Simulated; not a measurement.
Program: an electronic-structure code.

Input file:

```yaml
crystal:
  lattice:
    - [7.67918, 0.0, 0.0]
    - [0.0, 15.358359, 0.0]
    - [0.0, 0.0, 20.79802]
  atoms:
    - { symbol: H, position: [0.409392, 0.0, 0.0480815] }
    - { symbol: H, position: [0.090608, 0.0, 0.0480815] }
    - { symbol: H, position: [0.909392, 0.0, 0.0480815] }
    - { symbol: H, position: [0.590608, 0.0, 0.0480815] }
    - { symbol: H, position: [0.409392, 0.25, 0.0480815] }
    - { symbol: H, position: [0.090608, 0.25, 0.0480815] }
    - { symbol: H, position: [0.909392, 0.25, 0.0480815] }
    - { symbol: H, position: [0.590608, 0.25, 0.0480815] }
    - { symbol: H, position: [0.409392, 0.5, 0.0480815] }
    - { symbol: H, position: [0.090608, 0.5, 0.0480815] }
    - { symbol: H, position: [0.909392, 0.5, 0.0480815] }
    - { symbol: H, position: [0.590608, 0.5, 0.0480815] }
    - { symbol: H, position: [0.409392, 0.75, 0.0480815] }
    - { symbol: H, position: [0.090608, 0.75, 0.0480815] }
    - { symbol: H, position: [0.909392, 0.75, 0.0480815] }
    - { symbol: H, position: [0.590608, 0.75, 0.0480815] }
    - { symbol: Si, position: [0.25, 0.0, 0.089696] }
    - { symbol: Si, position: [0.75, 0.0, 0.089696] }
    - { symbol: Si, position: [0.25, 0.25, 0.089696] }
    - { symbol: Si, position: [0.75, 0.25, 0.089696] }
    - { symbol: Si, position: [0.25, 0.5, 0.089696] }
    - { symbol: Si, position: [0.75, 0.5, 0.089696] }
    - { symbol: Si, position: [0.25, 0.75, 0.089696] }
    - { symbol: Si, position: [0.75, 0.75, 0.089696] }
    - { symbol: Si, position: [0.25153064, 0.12506318, 0.15200302] }
    - { symbol: Si, position: [0.74920503, 0.12508123, 0.15144696] }
    - { symbol: Si, position: [0.25081269, 0.37486856, 0.15586348] }
    - { symbol: Si, position: [0.74825065, 0.3746999, 0.15599317] }
    - { symbol: Si, position: [0.25025788, 0.62490336, 0.15177013] }
    - { symbol: Si, position: [0.75000039, 0.62487674, 0.15185353] }
    - { symbol: Si, position: [0.25021181, 0.87490252, 0.15673219] }
    - { symbol: Si, position: [0.74978692, 0.87555319, 0.15745455] }
    - { symbol: Si, position: [-0.00069858, 0.12011454, 0.21365155] }
    - { symbol: Si, position: [0.50153812, 0.12249703, 0.21522504] }
    - { symbol: Si, position: [-0.00018698, 0.37295758, 0.22156252] }
    - { symbol: Si, position: [0.49910147, 0.37284806, 0.22327563] }
    - { symbol: Si, position: [0.00032498, 0.62513201, 0.2152012] }
    - { symbol: Si, position: [0.49999959, 0.62553639, 0.2152963] }
    - { symbol: Si, position: [0.00119819, 0.87794968, 0.22407946] }
    - { symbol: Si, position: [0.49877559, 0.87817938, 0.22433746] }
    - { symbol: Si, position: [0.01418406, 0.00619489, 0.28773882] }
    - { symbol: Si, position: [0.48537791, 0.00658854, 0.28763833] }
    - { symbol: Si, position: [0.002467, 0.24190254, 0.28209166] }
    - { symbol: Si, position: [0.4963162, 0.24310754, 0.28457483] }
    - { symbol: Si, position: [0.00034791, 0.50231157, 0.28400576] }
    - { symbol: Si, position: [0.5005474, 0.50317027, 0.28346747] }
    - { symbol: Si, position: [0.00042109, 0.74654674, 0.28425308] }
    - { symbol: Si, position: [0.49958696, 0.74686919, 0.28447858] }
    - { symbol: Si, position: [0.24951909, 0.03555447, 0.35932859] }
    - { symbol: Si, position: [0.74989498, 0.04122041, 0.33935621] }
    - { symbol: Si, position: [0.24996502, 0.18914692, 0.33974578] }
    - { symbol: Si, position: [0.74908595, 0.19934699, 0.3377052] }
    - { symbol: Si, position: [0.25139599, 0.54597728, 0.34030011] }
    - { symbol: Si, position: [0.74972352, 0.54625966, 0.34036808] }
    - { symbol: Si, position: [0.2498273, 0.70363171, 0.34150293] }
    - { symbol: Si, position: [0.75021576, 0.70400204, 0.34116553] }
    - { symbol: F, position: [0.75064935, 0.01184351, 0.41427482] }
    - { symbol: F, position: [0.23655929, 0.24294682, 0.41042792] }
    - { symbol: F, position: [0.76367647, 0.24010585, 0.41155746] }
    - { symbol: F, position: [0.2499738, 0.50670766, 0.41337434] }
    - { symbol: F, position: [0.75181615, 0.50841864, 0.41363762] }
    - { symbol: F, position: [0.24933658, 0.73585115, 0.41548903] }
    - { symbol: F, position: [0.75075054, 0.73639041, 0.41512514] }
    - { symbol: Ga, position: [0.01457125, 0.35073966, 0.39023195] }
basis:
  ecutwfc: 420.0
kpoints:
  mp_grid: { grid: [2, 1, 1] }
hamiltonian:
  xc: pbesol
  pseudopotentials: { kind: paw, paw: { folder: soft_1 } }
scf:
  occupations: { method: gaussian, width: 0.02 }
  lower_state_search: "off"
  max_iter: 2
neb:
  images: 1
  f_tol: 0.05
  max_iterations: 8
  order_check: false
  constraints:
    - { sites: [0, 1, 2, 3, 4, 5, 6, 7, 8, 9, 10, 11, 12, 13, 14, 15, 16, 17, 18, 19, 20, 21, 22, 23] }
  final_atoms:
    - { symbol: H, position: [0.40939201, 0.0, 0.0480815] }
    - { symbol: H, position: [0.09060797, 0.0, 0.0480815] }
    - { symbol: H, position: [0.90939198, 0.0, 0.0480815] }
    - { symbol: H, position: [0.59060795, 0.0, 0.0480815] }
    - { symbol: H, position: [0.40939201, 0.25, 0.0480815] }
    - { symbol: H, position: [0.09060797, 0.25, 0.0480815] }
    - { symbol: H, position: [0.90939198, 0.25, 0.0480815] }
    - { symbol: H, position: [0.59060795, 0.25, 0.0480815] }
    - { symbol: H, position: [0.40939201, 0.50000001, 0.0480815] }
    - { symbol: H, position: [0.09060797, 0.50000001, 0.0480815] }
    - { symbol: H, position: [0.90939198, 0.50000001, 0.0480815] }
    - { symbol: H, position: [0.59060795, 0.50000001, 0.0480815] }
    - { symbol: H, position: [0.40939201, 0.75000001, 0.0480815] }
    - { symbol: H, position: [0.09060797, 0.75000001, 0.0480815] }
    - { symbol: H, position: [0.90939198, 0.75000001, 0.0480815] }
    - { symbol: H, position: [0.59060795, 0.75000001, 0.0480815] }
    - { symbol: Si, position: [0.24999999, 0.0, 0.08969604] }
    - { symbol: Si, position: [0.74999997, 0.0, 0.08969604] }
    - { symbol: Si, position: [0.24999999, 0.25, 0.08969604] }
    - { symbol: Si, position: [0.74999997, 0.25, 0.08969604] }
    - { symbol: Si, position: [0.24999999, 0.50000001, 0.08969604] }
    - { symbol: Si, position: [0.74999997, 0.50000001, 0.08969604] }
    - { symbol: Si, position: [0.24999999, 0.75000001, 0.08969604] }
    - { symbol: Si, position: [0.74999997, 0.75000001, 0.08969604] }
    - { symbol: Si, position: [0.24830311, 0.12505719, 0.15198015] }
    - { symbol: Si, position: [0.75074083, 0.12507899, 0.15141842] }
    - { symbol: Si, position: [0.24915487, 0.37488319, 0.15587595] }
    - { symbol: Si, position: [0.75186778, 0.37470218, 0.15603414] }
    - { symbol: Si, position: [0.24945793, 0.62488975, 0.15177031] }
    - { symbol: Si, position: [0.74970039, 0.62486139, 0.15187054] }
    - { symbol: Si, position: [0.24978635, 0.87491435, 0.15673495] }
    - { symbol: Si, position: [0.75027664, 0.87555124, 0.15743705] }
    - { symbol: Si, position: [-0.00165817, 0.1225445, 0.21522105] }
    - { symbol: Si, position: [0.50059124, 0.11991427, 0.21354957] }
    - { symbol: Si, position: [0.00100669, 0.37292112, 0.22336912] }
    - { symbol: Si, position: [0.5001931, 0.37298648, 0.22155946] }
    - { symbol: Si, position: [-0.00026957, 0.62558857, 0.2152811] }
    - { symbol: Si, position: [0.49934583, 0.62506439, 0.21523096] }
    - { symbol: Si, position: [0.00121951, 0.8781789, 0.22434077] }
    - { symbol: Si, position: [0.49889094, 0.87790246, 0.22404171] }
    - { symbol: Si, position: [0.014535, 0.00660838, 0.28761403] }
    - { symbol: Si, position: [0.48596585, 0.00609996, 0.2877322] }
    - { symbol: Si, position: [0.00375398, 0.24311476, 0.2846242] }
    - { symbol: Si, position: [0.49758293, 0.24169149, 0.28195079] }
    - { symbol: Si, position: [-0.00025483, 0.50330276, 0.28351828] }
    - { symbol: Si, position: [0.49976456, 0.5022841, 0.28430157] }
    - { symbol: Si, position: [0.00048457, 0.7469198, 0.28450921] }
    - { symbol: Si, position: [0.49979956, 0.74652263, 0.28423241] }
    - { symbol: Si, position: [0.25054425, 0.03548823, 0.35919432] }
    - { symbol: Si, position: [0.75010495, 0.04129938, 0.33942076] }
    - { symbol: Si, position: [0.25007506, 0.18904428, 0.3397779] }
    - { symbol: Si, position: [0.75094758, 0.19942954, 0.33772259] }
    - { symbol: Si, position: [0.2486344, 0.54626857, 0.34049528] }
    - { symbol: Si, position: [0.75072541, 0.54624383, 0.34054415] }
    - { symbol: Si, position: [0.25039086, 0.70387768, 0.34150555] }
    - { symbol: Si, position: [0.74994312, 0.70397448, 0.34116998] }
    - { symbol: F, position: [0.74918794, 0.01155424, 0.41425026] }
    - { symbol: F, position: [0.26429934, 0.24278278, 0.41037458] }
    - { symbol: F, position: [0.7362194, 0.24024691, 0.411417] }
    - { symbol: F, position: [0.25003454, 0.5073277, 0.4135939] }
    - { symbol: F, position: [0.74866945, 0.5084845, 0.41377879] }
    - { symbol: F, position: [0.25078613, 0.73636484, 0.41541078] }
    - { symbol: F, position: [0.74919401, 0.73641248, 0.41510146] }
    - { symbol: Ga, position: [0.48495906, 0.35100562, 0.38906417] }
```

Command:

```bash
$ dft run input.yaml --threads 4 --pin off --max-ram 10240MiB --backend cpu --events-out ev --progress --plain --runs-dir out
```

What happens when this is run?

The run did not converge.

```
[...]
Error: did not converge after 2 iterations: dr2 = 8.34e0 (threshold 1.00e-7), under the density mixer `msr1`, which `scf.mixing.algorithm: auto` chose by the deck's other keys (type `scf.mixing.algorithm: msr1` to keep it); raise `scf.max_iter`, which need not help a stalled SCF, or adjust the mixing (`scf.mixing`) or, under a smearing, its width (`scf.occupations.width`, in either direction: another width is another result); this run sums exchange and correlation on more points than the dense …
```

The run behind this (64 atoms in its input, 2 SCF iterations) lasted 12 s of wall time on 4 threads of Arm Neoverse V2, with a peak memory of 4.4 GiB. The host was shared, and the program was a development build.
